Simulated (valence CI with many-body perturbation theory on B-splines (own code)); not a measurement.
**E1 line list for Bh XCV**

Calculated by valence CI with perturbative core correlation (CI+MBPT): three valence electrons over a frozen Dirac-Fock core [Ne], radial functions for each j: 11 s, 11 p, 10 d, 8 f, 5 g, 2 h, with the one-electron correlation potential Σ1 (screened to all orders), the two-electron term Σ2, the three-electron term Σ3, Breit, model QED; selected single and double excitations, second order for the rest, scaled by the run's own slope (own B-spline code, finite nucleus).

No measured spectrum was set against this ion. As an estimate, large intervals hold to a few tenths of a per cent, small ones and those within an open d or f shell to about a per cent.

Lines 151 to 200 of 571 in falling wavelength, among levels below 711.51 Ry, chosen from the strongest by gf and those to the six lowest levels. Wavelengths and rates use the calculated energies. Electric multipoles are in the length gauge, E1 and E2 with the static RPA response of the core. Weak lines are less certain than strong ones. Lines between different terms over intervals too small for the method are left out, as are lines whose strength nearly cancels. The highest levels of a list are the least certain.

Levels are named by their leading jj configuration (3d3/2^4 stands for four electrons in 3d with j = 3/2), which in mixed levels can hold well under half, so a name can repeat and another be missing. Letters in brackets count levels of one name in rising energy.

```
λ vac (nm)                          Upper                          Lower   A (s⁻¹)  S (a.u.)
     1.506          (3p1/2 3d5/2^2) J=9/2      (3p1/2 3p3/2 3d5/2) J=9/2  8.85e+11  1.49e-02
     1.505          (3p1/2 3d5/2^2) J=5/2  (3p1/2 3p3/2 3d5/2) J=5/2 [a]  2.09e+12  2.10e-02
     1.502     (3s 3p1/2 3d5/2) J=5/2 [b]         (3s 3p1/2 3p3/2) J=5/2  4.08e+11  4.10e-03
     1.501             (3s 3d5/2^2) J=5/2     (3s 3p3/2 3d5/2) J=5/2 [a]  2.81e+12  2.81e-02
     1.499      (3d3/2 3d5/2^2) J=5/2 [b]  (3p3/2 3d3/2 3d5/2) J=5/2 [b]  6.80e+11  6.78e-03
     1.497             (3s 3d5/2^2) J=3/2     (3s 3p3/2 3d5/2) J=3/2 [a]  1.64e+12  1.09e-02
     1.495         (3s 3p1/2 3d5/2) J=3/2         (3s 3p1/2 3p3/2) J=5/2  4.88e+10  3.22e-04
     1.493         (3s 3d3/2 3d5/2) J=9/2         (3s 3p3/2 3d3/2) J=7/2  2.04e+12  3.36e-02
     1.484             (3s 3d5/2^2) J=9/2         (3s 3p3/2 3d5/2) J=9/2  1.24e+12  2.01e-02
     1.470     (3s 3p3/2 3d5/2) J=7/2 [b]             (3s 3p3/2^2) J=5/2  1.06e+12  1.33e-02
     1.469      (3p3/2 3d5/2^2) J=7/2 [b]          (3p3/2^2 3d5/2) J=7/2  1.54e+12  1.93e-02
     1.449     (3s 3p1/2 3d5/2) J=5/2 [b]     (3s 3p1/2 3p3/2) J=3/2 [a]  4.27e+09  3.84e-05
     1.442         (3s 3p1/2 3d5/2) J=3/2     (3s 3p1/2 3p3/2) J=3/2 [a]  1.70e+11  1.01e-03
     1.180         (3s 3p1/2 4d5/2) J=3/2             (3p1/2^2 4s) J=1/2  8.70e+12  2.82e-02
     1.168     (3s 3p1/2 4d3/2) J=3/2 [b]     (3s 3p1/2 4p1/2) J=1/2 [b]  8.86e+12  2.79e-02
     1.166         (3s 3p1/2 4d3/2) J=1/2     (3s 3p1/2 4p1/2) J=1/2 [b]  1.40e+13  2.20e-02
     1.166     (3s 3p1/2 4p3/2) J=3/2 [b]        (3s 3p1/2 4s) J=1/2 [b]  1.01e+13  3.16e-02
     1.164         (3s 3p1/2 4p3/2) J=1/2        (3s 3p1/2 4s) J=1/2 [b]  1.55e+13  2.42e-02
     1.161             (3s^2 4f5/2) J=5/2         (3s 3p1/2 4p1/2) J=3/2  3.24e+12  1.50e-02
     1.153         (3s 3p1/2 4p3/2) J=5/2            (3s 3p1/2 4s) J=3/2  1.66e+13  7.52e-02
     1.151             (3s^2 4d3/2) J=3/2             (3s^2 4p1/2) J=1/2  1.72e+13  5.16e-02
     1.149     (3s 3p1/2 4p3/2) J=3/2 [a]        (3s 3p1/2 4s) J=1/2 [a]  1.82e+13  5.46e-02
     1.148             (3s^2 4p3/2) J=3/2                (3s^2 4s) J=1/2  1.93e+13  5.76e-02
     1.143     (3s 3p1/2 4p3/2) J=3/2 [b]            (3s 3p1/2 4s) J=3/2  8.84e+12  2.60e-02
     1.142     (3s 3p1/2 4d3/2) J=3/2 [a]     (3s 3p1/2 4p1/2) J=1/2 [a]  1.67e+13  4.91e-02
     1.136     (3s 3p1/2 4d3/2) J=3/2 [b]         (3s 3p1/2 4p1/2) J=3/2  8.29e+12  2.40e-02
     1.135         (3s 3p1/2 4d3/2) J=5/2         (3s 3p1/2 4p1/2) J=3/2  1.41e+13  6.09e-02
     1.134          (3p1/2^2 4p3/2) J=3/2             (3p1/2^2 4s) J=1/2  9.86e+12  2.84e-02
     1.105             (3s^2 4d5/2) J=5/2            (3s 3p1/2 4s) J=3/2  2.14e+12  8.54e-03
    0.6117             (3s^2 3p3/2) J=3/2             (3s 3p1/2^2) J=1/2  4.68e+10  2.12e-05
    0.4806  (3p3/2 3d3/2 3d5/2) J=9/2 [a]     (3s 3d3/2 3d5/2) J=7/2 [c]  6.14e+12  3.36e-03
    0.4802          (3p3/2^2 3d5/2) J=7/2     (3s 3p3/2 3d5/2) J=5/2 [b]  2.41e+13  1.06e-02
    0.4788  (3p3/2 3d3/2 3d5/2) J=7/2 [a]     (3s 3d3/2 3d5/2) J=7/2 [c]  9.01e+12  3.91e-03
    0.4775  (3p3/2 3d3/2 3d5/2) J=3/2 [a]     (3s 3d3/2 3d5/2) J=3/2 [b]  1.57e+13  3.37e-03
    0.4774  (3p3/2 3d3/2 3d5/2) J=5/2 [b]     (3s 3d3/2 3d5/2) J=3/2 [b]  1.12e+13  3.62e-03
    0.4773     (3s 3p1/2 3p3/2) J=3/2 [a]             (3s^2 3p1/2) J=1/2  7.10e+11  1.52e-04
    0.4772          (3p3/2^2 3d3/2) J=1/2     (3s 3p3/2 3d3/2) J=1/2 [b]  4.19e+13  4.50e-03
    0.4770     (3s 3p3/2 3d3/2) J=5/2 [b]             (3s^2 3d3/2) J=3/2  7.81e+12  2.51e-03
    0.4767      (3p3/2 3d5/2^2) J=5/2 [a]             (3s 3d5/2^2) J=3/2  2.66e+13  8.52e-03
    0.4758          (3p3/2^2 3d5/2) J=1/2     (3s 3p3/2 3d5/2) J=3/2 [b]  4.11e+13  4.37e-03
    0.4757     (3s 3p3/2 3d5/2) J=5/2 [a]             (3s^2 3d5/2) J=5/2  1.41e+13  4.49e-03
    0.4751  (3p3/2 3d3/2 3d5/2) J=5/2 [a]     (3s 3d3/2 3d5/2) J=5/2 [b]  3.11e+13  9.89e-03
    0.4750      (3p3/2 3d5/2^2) J=5/2 [a]             (3s 3d5/2^2) J=7/2  2.32e+13  7.38e-03
    0.4749  (3p3/2 3d3/2 3d5/2) J=5/2 [b]     (3s 3d3/2 3d5/2) J=5/2 [b]  8.71e+12  2.76e-03
    0.4747  (3p3/2 3d3/2 3d5/2) J=9/2 [a]     (3s 3d3/2 3d5/2) J=7/2 [b]  3.20e+13  1.69e-02
    0.4746          (3p3/2^2 3d3/2) J=7/2     (3s 3p3/2 3d3/2) J=5/2 [c]  1.42e+14  5.98e-02
    0.4745      (3p3/2 3d5/2^2) J=7/2 [a]             (3s 3d5/2^2) J=7/2  1.56e+13  6.57e-03
    0.4743          (3p3/2^2 3d5/2) J=7/2     (3s 3p3/2 3d5/2) J=7/2 [b]  2.17e+13  9.16e-03
    0.4742          (3p1/2 3p3/2^2) J=3/2         (3s 3p1/2 3p3/2) J=1/2  3.29e+13  6.93e-03
    0.4742          (3p3/2^2 3d5/2) J=9/2     (3s 3p3/2 3d5/2) J=7/2 [b]  8.47e+13  4.46e-02
```

The run behind this needed 82 s (wall time) on one thread of Arm Neoverse V1. The host was shared, so the time is rough.
